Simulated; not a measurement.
# Match the barriers

Saddle point of C$_{2}$H$_{8}$NZn, doublet (C₂H₆Zn ([CH3][Zn][CH3]) + NH₂ → C₂H₈NZn ([CH2][Zn]([CH3])[NH3]); bonds formed: H1–N5, Zn3–N5; bonds broken: H1–C2), PBE0-D4/def2-TZVP structure:

H1  (0.879, 0.646, -1.039)
C2  (0.524, -0.577, -1.053)
Zn3  (-0.562, -0.660, 0.546)
C4  (-1.645, -0.714, 2.153)
N5  (1.417, 1.834, -1.309)
H6  (1.452, -1.153, -1.051)
H7  (0.011, -0.721, -2.006)
H8  (-1.556, -1.681, 2.656)
H9  (-2.701, -0.553, 1.919)
H10  (-1.335, 0.062, 2.857)
H11  (2.401, 1.568, -1.393)
H12  (1.116, 1.950, -2.279)
(Å)

Computed with an electronic-structure code (basis: def2-TZVPP, with def2-QZVPP for the basis limit); correlated methods freeze the cores; orbitals are unrestricted. The 3s and 3p shells of Cu and Zn are frozen; filled d shells are correlated. Extrapolation: Hartree–Fock as exp(−7.88 √X), correlation as X^−2.97. Four methods, as single points on the PBE0-D4 structures, gave these electronic barriers from the start structure: 5.3, 26.7, 46.3, 112.5 kJ/mol.

Problem. The methods were, in alphabetical order, HF, MP2, PBE-D4, PBE0-D4. Which gave which? (Judge from chemistry; the calculation decides.)

Solution. The calculation gives: PBE-D4 5.3; PBE0-D4 26.7; MP2 46.3; HF 112.5 kJ/mol. For comparison, CCSD(T) at an estimated basis limit (MP2 extrapolated from triple and quadruple zeta, plus CCSD(T) − MP2 in triple zeta) gives 42.7 kJ/mol.

T1 diagnostic: at most 0.017. ⟨S²⟩ of the unrestricted Hartree–Fock references: 0.76 to 0.79 (a pure state has 0.75).

Labels in which every atom is bracketed show which atoms are joined, not bond orders.

For scale, one of the runs: CCSD(T)/def2-TZVPP, 269 basis functions, launched by `dft run in.yaml --threads 4 --pin off --events-out ev --progress --plain --max-ram 66560MiB --backend cuda --devices 0, --max-vram 37GiB`. Time: 21 s of wall clock on 4 CPU threads of an AMD EPYC 7R13 and a share of one NVIDIA H100; the host was shared. Peak host memory: 0.88 GiB.
